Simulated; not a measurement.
Sg+, 105 electrons, occupied as [Hg] 5f14 6p4 6d3 7s2 6f2 (not the ground configuration).

Method: scalar-relativistic Kohn-Sham, PBE, spin-unpolarised, spherical densities, point nucleus; computed with a radial shooting solver on a logarithmic mesh with Libxc functionals.

Energy parts (eV):
total: -1102874.55
kinetic: 1412400.46
electron-nucleus: -2895161.72
Hartree: 396595.86
exchange-correlation: -16709.15

Orbitals (lengths in bohr, moments of r in powers of bohr; <r^-3> diverges for s and p1/2):
orbital	occ.	eigenvalue (eV)	<r^4>	<r^-3>	<1/r>	<r>
1s	2	-166563.9	8.657e-08	-	165.8	0.01081
2s	2	-33040.00	0.00001096	-	39.04	0.04540
2p	6	-25626.18	0.00001217	89430	29.09	0.04466
3s	2	-8726.778	0.0003880	-	14.05	0.1180
3p	6	-6734.414	0.0005381	22980	11.35	0.1263
3d	10	-5406.454	0.0004272	2178	10.31	0.1159
4s	2	-2427.692	0.007362	-	6.147	0.2524
4p	6	-1782.783	0.01138	6500	5.114	0.2796
4d	10	-1276.683	0.01388	576.1	4.596	0.2887
4f	14	-785.2775	0.01323	134.5	4.249	0.2762
5s	2	-609.7770	0.1127	-	2.878	0.5047
5p	6	-399.5944	0.2006	1765	2.388	0.5795
5d	10	-220.8526	0.3639	134.5	2.023	0.6612
5f	14	-56.8368	1.282	20.12	1.537	0.8489
6s	2	-117.8116	2.262	-	1.264	1.066
6p	4	-65.0727	5.648	316.8	0.9802	1.328
6d	3	-23.6887	24.98	14.44	0.6796	1.870
6f	2	-3.1407	2617	0.1840	0.2137	5.781
7s	2	-22.9105	66.23	-	0.5153	2.472
7p	0	-12.4679	223.9	46.24	0.3802	3.314
7d	0	-5.0715	1737	1.484	0.2250	5.530

The highest occupied level is 6f at -3.141 eV. The configuration is held as typed, so some empty levels lie below it. The density falls to 0.001 e/bohr^3 at r = 5.33 bohr.

The run behind this took 0.31 s on one thread (processor not recorded).
